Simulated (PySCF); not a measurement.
PySCF input for C₂H₇BrOSi, SMILES CCO[SiH2]Br, PBE/def2-TZVP. Geometry: PBE0-D3(BJ)/def2-SVP. Other conformers were not sampled.

```python
import numpy as np
from pyscf import gto, scf, dft, lo
from pyscf.data import radii
from pyscf.prop.polarizability import rks as pol

mol = gto.M(
    atom='''
    Si    0.43083406    0.90258604    0.64615541
    Br    1.43994809   -0.65063979   -0.59994098
    O    -1.19084479    0.91371053    0.35487964
    C    -2.07019333   -0.17333490    0.56553337
    C    -3.47891879    0.25343969    0.23408405
    H     0.72974528    0.55895945    2.06507956
    H     0.94852979    2.23441605    0.25638545
    H    -2.00707729   -0.51268830    1.61717601
    H    -1.76480182   -1.02588169   -0.06827236
    H    -3.54461162    0.57804614   -0.81473956
    H    -3.78968772    1.09328337    0.87286314
    H    -4.18052532   -0.58026010    0.38652431
    ''',
    basis='def2-TZVP',
    charge=0,
    spin=0,
    max_memory=1600,
    verbose=4,
)
mf = dft.RKS(mol, xc='pbe').density_fit(auxbasis='def2-universal-jkfit')
mf.grids.level = 3
mf.conv_tol = 1e-10
mf.max_cycle = 100
mf.kernel()
mf.analyze()

# [left out here: the lines that compute and print the populations, bond orders, multipoles, ESP charges and polarizability]
```

Program output:

```
PySCF version 2.14.0

[INPUT] verbose = 4
[INPUT] num. atoms = 12
[INPUT] num. electrons = 76
[INPUT] charge = 0
[INPUT] spin (= nelec alpha-beta = 2S) = 0
[INPUT] symmetry False subgroup None
[INPUT] Mole.unit = angstrom
[INPUT] Symbol           X                Y                Z      unit          X                Y                Z       unit  Magmom
[INPUT]  1 Si     0.430834060000   0.902586040000   0.646155410000 AA    0.814158378534   1.705640419456   1.221056758806 Bohr   0.0
[INPUT]  2 Br     1.439948090000  -0.650639790000  -0.599940980000 AA    2.721107523691  -1.229531008845  -1.133724143103 Bohr   0.0
[INPUT]  3 O     -1.190844790000   0.913710530000   0.354879640000 AA   -2.250370509965   1.726662658831   0.670625326784 Bohr   0.0
[INPUT]  4 C     -2.070193330000  -0.173334900000   0.565533370000 AA   -3.912098418601  -0.327555488829   1.068703183602 Bohr   0.0
[INPUT]  5 C     -3.478918790000   0.253439690000   0.234084050000 AA   -6.574203722703   0.478931603195   0.442354744629 Bohr   0.0
[INPUT]  6 H      0.729745280000   0.558959450000   2.065079560000 AA    1.379018719894   1.056280275238   3.902434793837 Bohr   0.0
[INPUT]  7 H      0.948529790000   2.234416050000   0.256385450000 AA    1.792461524091   4.222434382832   0.484498282823 Bohr   0.0
[INPUT]  8 H     -2.007077290000  -0.512688300000   1.617176010000 AA   -3.792826388934  -0.968840474269   3.056019754117 Bohr   0.0
[INPUT]  9 H     -1.764801820000  -1.025881690000  -0.068272360000 AA   -3.334992103934  -1.938635430306  -0.129016062278 Bohr   0.0
[INPUT] 10 H     -3.544611620000   0.578046140000  -0.814739560000 AA   -6.698345179751   1.092348891962  -1.539634631249 Bohr   0.0
[INPUT] 11 H     -3.789687720000   1.093283370000   0.872863140000 AA   -7.161471888427   2.066006145842   1.649472278828 Bohr   0.0
[INPUT] 12 H     -4.180525320000  -0.580260100000   0.386524310000 AA   -7.900047911610  -1.096532670013   0.730425086386 Bohr   0.0

nuclear repulsion = 411.753041669216
number of shells = 90
number of NR pGTOs = 360
number of NR cGTOs = 220
basis = def2-TZVP
ecp = {}


[settings echo left out]
init E= -3017.85466419286
  HOMO = -0.298216986044469  LUMO = -0.0509830746462152  gap/eV = 6.72758
cycle= 1 E= -3018.58107997882  delta_E= -0.726  |g|= 0.894  |ddm|=  2.6
  HOMO = -0.105624557218992  LUMO = -0.0142528452947978  gap/eV = 2.48635
cycle= 2 E= -3017.7714660294  delta_E= 0.81  |g|= 2.14  |ddm|= 2.59
  HOMO = -0.238873553906518  LUMO = -0.0164279021144832  gap/eV = 6.05305
cycle= 3 E= -3018.696500139  delta_E= -0.925  |g|= 0.307  |ddm|= 2.31
  HOMO = -0.253150342882501  LUMO = -0.0204729600545651  gap/eV = 6.33147
cycle= 4 E= -3018.71338687279  delta_E= -0.0169  |g|= 0.126  |ddm|= 0.292
  HOMO = -0.255895354521261  LUMO = -0.0248622565570777  gap/eV = 6.28673
cycle= 5 E= -3018.71672441097  delta_E= -0.00334  |g|= 0.0423  |ddm|= 0.104
  HOMO = -0.255035848031355  LUMO = -0.0229622629491455  gap/eV = 6.31504
cycle= 6 E= -3018.71709344031  delta_E= -0.000369  |g|= 0.00868  |ddm|= 0.0296
  HOMO = -0.255352149636973  LUMO = -0.023064933422579  gap/eV = 6.32086
cycle= 7 E= -3018.71710951528  delta_E= -1.61e-05  |g|= 0.00291  |ddm|= 0.00756
  HOMO = -0.255519156763208  LUMO = -0.0229502644261375  gap/eV = 6.32852
cycle= 8 E= -3018.71711167298  delta_E= -2.16e-06  |g|= 0.000529  |ddm|= 0.00259
  HOMO = -0.255547153120371  LUMO = -0.0229634874805385  gap/eV = 6.32892
cycle= 9 E= -3018.71711175732  delta_E= -8.43e-08  |g|= 0.000131  |ddm|= 0.000654
  HOMO = -0.255550804087705  LUMO = -0.0229737972684667  gap/eV = 6.32874
cycle= 10 E= -3018.71711176009  delta_E= -2.76e-09  |g|= 6.19e-05  |ddm|= 0.000166
  HOMO = -0.255551923940586  LUMO = -0.0229710338209352  gap/eV = 6.32885
cycle= 11 E= -3018.71711176089  delta_E= -8.08e-10  |g|= 1.57e-05  |ddm|= 6.11e-05
  HOMO = -0.255550376696042  LUMO = -0.0229697023959029  gap/eV = 6.32884
cycle= 12 E= -3018.71711176097  delta_E= -8.09e-11  |g|= 2.4e-06  |ddm|= 1.6e-05
  HOMO = -0.255550560405316  LUMO = -0.0229700539382799  gap/eV = 6.32884
Extra cycle  E= -3018.71711176097  delta_E= 4.55e-13  |g|= 3.19e-06  |ddm|= 4.69e-06
converged SCF energy = -3018.71711176097
**** SCF Summaries ****
Total Energy =                       -3018.717111760973239
Nuclear Repulsion Energy =             411.753041669215690
One-electron Energy =                -5014.458596385183228
Two-electron Energy =                 1583.988442954994298
Two-electron Coulomb Energy =         1717.592877740618178
DFT Exchange-Correlation Energy =     -133.604434785623965
HOMO-LUMO gap [eV] =                     6.328837942201615
**** MO energy ****
MO #1   energy= -481.005026983872  occ= 2
MO #2   energy= -65.4496494348724  occ= 2
MO #3   energy= -61.8104850774003  occ= 2
MO #4   energy= -55.7235890281329  occ= 2
MO #5   energy= -55.7213926129996  occ= 2
MO #6   energy= -55.7211980880039  occ= 2
MO #7   energy= -18.7669903531088  occ= 2
MO #8   energy= -9.94325812687791  occ= 2
MO #9   energy= -9.88121833401237  occ= 2
[...]
pop of  1 Br 4py          1.71357
pop of  1 Br 4pz          1.79162
pop of  1 Br 5px          0.00123
pop of  1 Br 5py          0.00224
pop of  1 Br 5pz          0.00199
pop of  1 Br 6px          0.00033
pop of  1 Br 6py          0.00053
pop of  1 Br 6pz          0.00040
pop of  1 Br 3dxy         1.99987
pop of  1 Br 3dyz         1.99986
pop of  1 Br 3dz^2        1.99987
pop of  1 Br 3dxz         1.99987
pop of  1 Br 3dx2-y2      1.99987
pop of  1 Br 4dxy         0.00369
pop of  1 Br 4dyz         0.00494
pop of  1 Br 4dz^2        0.00193
pop of  1 Br 4dxz         0.00280
pop of  1 Br 4dx2-y2      0.00247
pop of  1 Br 5dxy         0.00032
pop of  1 Br 5dyz         0.00030
pop of  1 Br 5dz^2        0.00024
pop of  1 Br 5dxz         0.00030
pop of  1 Br 5dx2-y2      0.00032
pop of  1 Br 6dxy         0.00005
pop of  1 Br 6dyz         0.00003
pop of  1 Br 6dz^2        0.00001
pop of  1 Br 6dxz         0.00003
pop of  1 Br 6dx2-y2      0.00001
pop of  1 Br 4f-3         0.00020
pop of  1 Br 4f-2         0.00061
pop of  1 Br 4f-1         0.00033
pop of  1 Br 4f+0         0.00027
pop of  1 Br 4f+1         0.00014
pop of  1 Br 4f+2         0.00034
pop of  1 Br 4f+3         0.00031
pop of  2 O 1s            1.99993
pop of  2 O 2s            1.61890
pop of  2 O 3s            0.00297
pop of  2 O 4s            0.00088
pop of  2 O 5s            0.00010
pop of  2 O 2px           1.49896
pop of  2 O 2py           1.59983
pop of  2 O 2pz           1.82768
pop of  2 O 3px           0.00294
pop of  2 O 3py           0.00416
pop of  2 O 3pz           0.00607
pop of  2 O 4px           0.00130
pop of  2 O 4py           0.00019
pop of  2 O 4pz           0.00035
pop of  2 O 3dxy          0.00215
pop of  2 O 3dyz          0.00129
pop of  2 O 3dz^2         0.00207
pop of  2 O 3dxz          0.00147
pop of  2 O 3dx2-y2       0.00271
pop of  2 O 4dxy          0.00019
pop of  2 O 4dyz          0.00010
pop of  2 O 4dz^2         0.00028
pop of  2 O 4dxz          0.00030
pop of  2 O 4dx2-y2       0.00035
pop of  2 O 4f-3          0.00017
pop of  2 O 4f-2          0.00006
pop of  2 O 4f-1          0.00009
pop of  2 O 4f+0          0.00017
pop of  2 O 4f+1          0.00021
pop of  2 O 4f+2          0.00008
pop of  2 O 4f+3          0.00033
pop of  3 C 1s            1.99986
pop of  3 C 2s            0.99329
pop of  3 C 3s            0.00289
pop of  3 C 4s            0.00072
pop of  3 C 5s            0.00007
pop of  3 C 2px           0.93591
pop of  3 C 2py           0.91551
pop of  3 C 2pz           1.12129
pop of  3 C 3px           0.00289
pop of  3 C 3py           0.00465
pop of  3 C 3pz           0.00355
pop of  3 C 4px           0.00081
pop of  3 C 4py           0.00059
pop of  3 C 4pz           0.00043
pop of  3 C 3dxy          0.00159
pop of  3 C 3dyz          0.00202
pop of  3 C 3dz^2         0.00152
pop of  3 C 3dxz          0.00155
pop of  3 C 3dx2-y2       0.00228
pop of  3 C 4dxy          0.00023
pop of  3 C 4dyz          0.00009
pop of  3 C 4dz^2         0.00014
pop of  3 C 4dxz          0.00016
pop of  3 C 4dx2-y2       0.00028
pop of  3 C 4f-3          0.00028
pop of  3 C 4f-2          0.00006
pop of  3 C 4f-1          0.00051
pop of  3 C 4f+0          0.00056
pop of  3 C 4f+1          0.00008
pop of  3 C 4f+2          0.00007
pop of  3 C 4f+3          0.00038
pop of  4 C 1s            1.99985
pop of  4 C 2s            1.03344
pop of  4 C 3s            0.00245
pop of  4 C 4s            0.00111
pop of  4 C 5s            0.00005
pop of  4 C 2px           1.03520
pop of  4 C 2py           1.12426
pop of  4 C 2pz           1.13443
pop of  4 C 3px           0.00333
pop of  4 C 3py           0.00276
pop of  4 C 3pz           0.00204
pop of  4 C 4px           0.00036
pop of  4 C 4py           0.00022
pop of  4 C 4pz           0.00028
pop of  4 C 3dxy          0.00093
pop of  4 C 3dyz          0.00087
pop of  4 C 3dz^2         0.00105
pop of  4 C 3dxz          0.00021
pop of  4 C 3dx2-y2       0.00072
pop of  4 C 4dxy          0.00033
pop of  4 C 4dyz          0.00015
pop of  4 C 4dz^2         0.00018
pop of  4 C 4dxz          0.00015
pop of  4 C 4dx2-y2       0.00011
pop of  4 C 4f-3          0.00031
pop of  4 C 4f-2          0.00008
pop of  4 C 4f-1          0.00057
pop of  4 C 4f+0          0.00062
pop of  4 C 4f+1          0.00005
pop of  4 C 4f+2          0.00006
pop of  4 C 4f+3          0.00053
pop of  5 H 1s            1.09415
pop of  5 H 2s            0.00430
pop of  5 H 3s            0.00153
pop of  5 H 2px           0.00040
pop of  5 H 2py           0.00047
pop of  5 H 2pz           0.00384
pop of  6 H 1s            1.07080
pop of  6 H 2s            0.00452
pop of  6 H 3s            0.00091
pop of  6 H 2px           0.00068
pop of  6 H 2py           0.00333
pop of  6 H 2pz           0.00052
pop of  7 H 1s            0.89383
pop of  7 H 2s            0.00419
pop of  7 H 3s            0.00267
pop of  7 H 2px           0.00022
pop of  7 H 2py           0.00019
pop of  7 H 2pz           0.00070
pop of  8 H 1s            0.88612
pop of  8 H 2s            0.00442
pop of  8 H 3s            0.00278
pop of  8 H 2px           0.00031
pop of  8 H 2py           0.00048
pop of  8 H 2pz           0.00034
pop of  9 H 1s            0.86967
pop of  9 H 2s            0.00429
pop of  9 H 3s            0.00250
pop of  9 H 2px           0.00005
pop of  9 H 2py           0.00010
pop of  9 H 2pz           0.00051
pop of  10 H 1s           0.87194
pop of  10 H 2s           0.00421
pop of  10 H 3s           0.00247
pop of  10 H 2px          0.00009
pop of  10 H 2py          0.00038
pop of  10 H 2pz          0.00019
pop of  11 H 1s           0.87147
pop of  11 H 2s           0.00370
pop of  11 H 3s           0.00234
pop of  11 H 2px          0.00034
pop of  11 H 2py          0.00032
pop of  11 H 2pz          0.00006
 [note: PySCF takes these on meta-Lowdin orbitals]
 ** Mulliken atomic charges  **
charge of    0Si =      0.80560
charge of    1Br =     -0.27204
charge of    2O =     -0.57628
charge of    3C =      0.00577
charge of    4C =     -0.34670
charge of    5H =     -0.10470
charge of    6H =     -0.08077
charge of    7H =      0.09821
charge of    8H =      0.10555
charge of    9H =      0.12288
charge of   10H =      0.12072
charge of   11H =      0.12177
Dipole moment(X, Y, Z, Debye): -1.25476, -0.05678,  0.90192
Mulliken charges [ 0.3675 -0.2199 -0.274  -0.0609 -0.3217 -0.0285 -0.0105  0.094   0.106
  0.1201  0.1163  0.1116] spin [0. 0. 0. 0. 0. 0. 0. 0. 0. 0. 0. 0.]
lowdin charges [-0.1266  0.1614  0.1029 -0.3747 -0.3194 -0.0381 -0.0302  0.1222  0.1232
  0.1264  0.125   0.128 ] spin [0. 0. 0. 0. 0. 0. 0. 0. 0. 0. 0. 0.]
meta_lowdin charges [ 0.8056 -0.272  -0.5763  0.0058 -0.3467 -0.1047 -0.0808  0.0982  0.1055
  0.1229  0.1207  0.1218] spin [0. 0. 0. 0. 0. 0. 0. 0. 0. 0. 0. 0.]
IAO charges [ 0.9057 -0.2735 -0.6099 -0.0526 -0.4329 -0.1384 -0.1119  0.1261  0.1337
  0.1528  0.1505  0.1502] spin [0. 0. 0. 0. 0. 0. 0. 0. 0. 0. 0. 0.]
bond order Si1-Br2: Mayer 1.146, Wiberg (Lowdin) 1.781
bond order Si1-O3: Mayer 1.260, Wiberg (Lowdin) 1.629
bond order Si1-C4: Mayer 0.056, Wiberg (Lowdin) 0.206
bond order O3-C4: Mayer 0.958, Wiberg (Lowdin) 1.455
bond order O3-C5: Mayer -0.020, Wiberg (Lowdin) 0.125
bond order C4-C5: Mayer 1.031, Wiberg (Lowdin) 1.346
bond order Si1-H6: Mayer 0.911, Wiberg (Lowdin) 0.932
bond order Si1-H7: Mayer 0.931, Wiberg (Lowdin) 0.938
bond order C4-H8: Mayer 0.948, Wiberg (Lowdin) 0.871
bond order C4-H9: Mayer 0.945, Wiberg (Lowdin) 0.870
bond order C5-H10: Mayer 0.965, Wiberg (Lowdin) 0.900
bond order C5-H11: Mayer 0.964, Wiberg (Lowdin) 0.901
bond order C5-H12: Mayer 0.954, Wiberg (Lowdin) 0.896
dipole / D [-1.2548 -0.0568  0.9019] traceless quadrupole (Buckingham) / D A [[ 1.849   3.6034 -0.4857]
 [ 3.6034 -1.4071  0.867 ]
 [-0.4857  0.867  -0.4419]]
ESP charges [ 0.0412 -0.1069 -0.2428  0.335  -0.4951  0.0173  0.0515  0.0094 -0.0047
  0.1371  0.1329  0.1252]
Isotropic polarizability 75.6288207504
Polarizability anisotropy 16.3967716829
 [note: both in bohr^3; PySCF forms this anisotropy from the diagonal elements only, so it depends on the axes. The off-diagonal elements (xy -2.73, xz -4.98, yz 6.04) make the rotation-invariant anisotropy larger]
```

The calculation finished and met its thresholds.
